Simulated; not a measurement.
Reaction (formal loss of a carbene): `BN[SiH](C)C` → `BN[SiH2]C` + `[CH2]` (triplet)

Computed with an electronic-structure code on PBE0-D4/def2-TZVP structures; ΔE is electronic, products minus reactants. CBS: MP2 limit from def2 TZ/QZ plus the TZ coupled-cluster correction, frozen cores. This one scheme is used for every species. Triplets are unrestricted, without spin–orbit coupling. One conformer a species, not always the lowest.

`BN[SiH](C)C`:

Z-matrix (Å, degrees):
```
Si
N 1 1.756
C 1 1.860 2 109.9
C 1 1.867 2 109.5 3 123.1
H 1 1.492 2 107.4 3 -119.6
B 2 1.396 1 129.0 3 -5.2
H 2 1.012 1 115.2 3 175.1
H 3 1.092 1 111.4 2 62.6
H 3 1.093 1 109.4 2 -177.9
H 3 1.092 1 111.5 2 -58.2
H 4 1.093 1 110.8 2 176.3
H 4 1.093 1 111.3 2 56.6
H 4 1.093 1 110.8 2 -63.6
H 6 1.198 2 119.6 1 0.5
H 6 1.199 2 119.7 1 -179.5
```

`BN[SiH2]C`:

```xyz
12

B     0.617   -1.956   -0.805
N     0.758   -0.905    0.104
Si   -0.509    0.146    0.698
C    -0.389    1.855   -0.034
H     1.580   -2.586   -1.141
H    -0.472   -2.208   -1.236
H     1.693   -0.725    0.445
H    -0.383    0.239    2.180
H    -1.797   -0.497    0.344
H    -1.177    2.500    0.365
H     0.573    2.318    0.200
H    -0.494    1.819   -1.121
```

`[CH2]` (triplet):

Z-matrix (Å, degrees):
```
C
H 1 1.079
H 1 1.079 2 134.9
```

```tsv
species	HF/def2-QZVPP energy (Eh)
`BN[SiH](C)C`	-449.80182
`BN[SiH2]C`	-410.73652
`[CH2]` (triplet)	-38.94055
```

Work out ΔE.

ΔE = (-410.73652) + (-38.94055) − (-449.80182) = 0.12475 Eh = +327.5 kJ/mol. CCSD(T)/CBS gives +483.2 kJ/mol.

Largest T1 diagnostic among the species: 0.012.

Leaving LDA and LC-ωPBE aside and taking each functional with its dispersion term where it has one, the values, not all of them listed here, spread over 33.0 kJ/mol, from r2SCAN0-D4 to ωB97X-V. LDA lies +74.6 kJ/mol from PBE without D4. The D4 term adds +13.1 kJ/mol with B3LYP and +7.2 kJ/mol with PBE0; it sums over pairs of atoms, weighted by their polarisabilities, and B3LYP, whose exchange is more repulsive, gets the larger term. In def2-TZVPP, CCSD(T) changes the Hartree–Fock value by +143.1 kJ/mol (the triples alone add +11.9 kJ/mol) and MP2 changes it by +157.7 kJ/mol.

B3LYP here is the variant with VWN-RPA as its local correlation; programs differ in this.

Wall times of runs on species here (3 to 15 atoms): LC-wPBE/def2-TZVPP single point (3 runs), 0.55 to 4.2 s each on 2 to 4 threads; r2SCAN0-D4/def2-TZVPP single point (3 runs), 0.81 to 7.5 s each on 2 to 4 threads; CCSD(T)/def2-QZVPP single point (2 runs), 5.5 to 17 s each on 2 threads, plus one NVIDIA H100 GPU for one of the runs; PBE0-D4/def2-TZVP vibrational analysis (3 runs), 1.9 s to 3.8 min each on 2 to 4 threads. They ran on AMD EPYC 7R13 or Arm Neoverse V2 (where recorded). Some hosts and some GPUs were shared, and the program was a development build.
